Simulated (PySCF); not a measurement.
HBe, charge +1, singlet, geometry from GFN2-xTB (such geometries of metal compounds can be far from the true shape) (a state made from the parent by changing its charge). Base run: DF-R2SCAN/def2-TZVP (PySCF).

Here is a job for PySCF.
```python
from pyscf import gto, scf, dft

mol = gto.Mole()
mol.atom = '''
    Be   -0.000000   -0.000000   -0.279547
    H     0.000000    0.000000    1.118187
'''
mol.basis = 'def2-tzvp'
mol.charge = 1
mol.spin = 0
mol.verbose = 4
mol.build()

mf = dft.RKS(mol)
mf.xc = 'r2scan'
mf = mf.density_fit(auxbasis='def2-universal-jkfit')
mf.kernel()
mf.analyze()
```

Each row names what was changed in the base input (with any setting that the change needs).

```
change                 basis functions     E (Eh)  HOMO (eV)  HOMO-LUMO gap (eV)
---------------------  ---------------  ---------  ---------  ------------------
base                                25  -14.93131     -15.76                5.26
basis = STO-3G                       6  -14.74218     -15.70                6.11
basis = pcseg-0                      8  -14.88425     -16.03                6.28
basis = LANL2DZ                     11  -14.92418     -15.88                5.99
basis = def2-SV(P)                  11  -14.91316     -15.74                5.67
basis = 6-31G                       11          ?          ?                   ?
basis = def2-SVPD                    ?          ?          ?                   ?
basis = aug-pcseg-1                  ?          ?          ?                   ?
basis = pcseg-2                     29  -14.93167     -15.75                5.23
basis = def2-TZVPD                   ?          ?     -15.76                   ?
basis = 6-311+G(2d,p)               33  -14.93168     -15.76                5.20
basis = cc-pVTZ                     44  -14.93246     -15.76                5.23
basis = def2-QZVP                   66  -14.93347     -15.76                5.21
```

Question: What belongs in the gaps?

Answer: 
- basis = 6-31G, E (Eh): -14.92679
- basis = 6-31G, HOMO (eV): -15.85
- basis = 6-31G, HOMO-LUMO gap (eV): 5.61
- basis = def2-SVPD, basis functions: 20
- basis = def2-SVPD, E (Eh): -14.91660
- basis = def2-SVPD, HOMO (eV): -15.68
- basis = def2-SVPD, HOMO-LUMO gap (eV): 5.51
- basis = aug-pcseg-1, basis functions: 22
- basis = aug-pcseg-1, E (Eh): -14.92365
- basis = aug-pcseg-1, HOMO (eV): -15.80
- basis = aug-pcseg-1, HOMO-LUMO gap (eV): 5.41
- basis = def2-TZVPD, basis functions: 31
- basis = def2-TZVPD, E (Eh): -14.93154
- basis = def2-TZVPD, HOMO-LUMO gap (eV): 5.25

Totals compare only among sets that treat the same electrons; sets with core potentials leave the core out.
